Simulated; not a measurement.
Cost and result up the ladder for Ru(C5H4Me)(CO)2(COMe) (C₁₀H₁₀O₃Ru) (24 atoms). Total charge 0; singlet. Geometry: PBE-D4/def2-SVP.

```xyz
24

Ru    0.371    0.329    0.126
C    -1.966    0.217    0.143
C    -2.830   -0.006    1.348
C    -1.566    1.471   -0.409
C    -0.808    1.230   -1.619
C    -0.757   -0.183   -1.823
C    -1.425   -0.813   -0.727
H    -2.540   -0.925    1.893
H    -3.893   -0.120    1.046
H    -2.770    0.846    2.052
H    -1.810    2.456    0.009
H    -0.374    1.991   -2.277
H    -0.235   -0.690   -2.642
H    -1.568   -1.893   -0.595
C     0.662   -0.660    1.664
O     0.748   -1.276    2.653
C     1.437    1.721    0.757
O     2.076    2.606    1.166
C     2.106   -0.343   -0.835
C     3.035   -1.320   -0.134
O     2.340    0.052   -1.960
H     3.905   -1.555   -0.779
H     3.378   -0.886    0.828
H     2.485   -2.249    0.116
```

The program on 2 threads of AMD EPYC 7R13 on a shared host and a share (18 GiB) of an NVIDIA H100 80GB HBM3. Times are rough, and most runs start from the orbitals of an earlier one. PBE0-D4/def2-TZVP serves as the yardstick here, not as an exact answer. Differences are given only for rows in sets of like size (and for xTB, whose basis is part of the method), since another set adds its own error. Binding counts from free atoms at the same level (Ru quintet, C triplet, H doublet, O triplet; other spins of the atoms weren't run), without zero-point energy or a counterpoise term.

In the def2 sets Ru takes a core potential; there is no spin–orbit coupling. B3LYP takes the VWN-RPA correlation. Correlated methods freeze 13 core orbitals; core or outer-core shells of Ru are correlated, in sets that lack core-valence functions. The rows differ in basis, and correlated rows in double-zeta sets carry the largest basis error. Single mean-field runs in def2-TZVP are fitted with def2-universal-jkfit.

Correlated methods converge slowly with the basis, most of all in double-zeta sets.

```tsv
level	functions	binding energy per atom (eV)	difference from PBE0-D4/def2-TZVP (eV)	remarks
PBE0-D4/def2-TZVP	503	4.99	0.00	–
PBE-D4/def2-SVP	263	5.24	–	–
PBE-D4/def2-TZVP (with forces)	503	5.17	0.18	–
MP2/def2-TZVP	503	5.04	0.05	test for broken spin undecided
r2SCAN-D4/def2-TZVP	503	5.00	0.01	–
HF/def2-TZVP (with forces)	503	3.36	-1.63	–
CCSD(T)/def2-SVP	263	4.77	–	test for broken spin undecided
B3LYP-D4/def2-TZVP	503	4.91	-0.07	–
PBE0-D4/def2-SVP	263	5.05	–	–
```

(1) Estimate how long each takes.

Answers

(1) PBE0-D4/def2-SVP 2.2 s; PBE0-D4/def2-TZVP 2.8 s; PBE-D4/def2-SVP 3.3 s; HF/def2-TZVP (with forces) 3.5 s; MP2/def2-TZVP 3.8 s; B3LYP-D4/def2-TZVP 4.3 s; PBE-D4/def2-TZVP (with forces) 4.5 s; r2SCAN-D4/def2-TZVP 4.5 s; CCSD(T)/def2-SVP 15 s. On shared hardware such times vary by a factor of up to 3.
